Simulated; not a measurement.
Gas-phase electronic energies from the program, PBE0-D4/def2-TZVP geometries. CBS: MP2 limit from def2 TZ/QZ plus the TZ coupled-cluster correction, frozen cores. Functionals use def2-TZVPP. Elements past krypton have def2 core potentials. For Ga, I outer-core shells are correlated without core-valence functions, which leaves a few kJ/mol of doubt a bond. Scalar relativity is left out up to krypton.

Reaction (ligand exchange at a Ga–C bond): `[GaH2][CH]1CO1` + HI → `[GaH2][I]` + `C1CO1`

Is it downhill or uphill in electronic energy at CCSD(T)/CBS, and by how much? (Estimate.)

The calculation gave: Downhill: ΔE = -159.0 kJ/mol.

What do these levels give: r2SCAN-D4, B97M-V, ωB97X-V, r2SCAN0, BHLYP, RPA@PBE/def2-TZVPP? (An estimate is asked.)

Computed: r2SCAN-D4 -162.8, B97M-V -158.6, ωB97X-V -159.7, r2SCAN0 -169.8, BHLYP -172.3, RPA@PBE/def2-TZVPP -147.5 kJ/mol.

Largest T1 diagnostic among the species: 0.013.

From PBE to PBE0 (25 % exact exchange), in def2-TZVPP and without D4, ΔE moves by −7.9 kJ/mol. In def2-TZVPP, CCSD(T) changes the Hartree–Fock value by +30.8 kJ/mol (the triples alone add +2.8 kJ/mol) and MP2 changes it by +25.4 kJ/mol.

Wall times of runs on species here (2 to 9 atoms): PBE0-D4/def2-TZVPP single point (4 runs), 0.35 to 3.3 s each; PBE0-D4/def2-TZVP vibrational analysis (4 runs), 3.6 s to 2.4 min each. They ran on 2 threads of Arm Neoverse V2 (where recorded). Some hosts were shared with other jobs. The program was a development build.
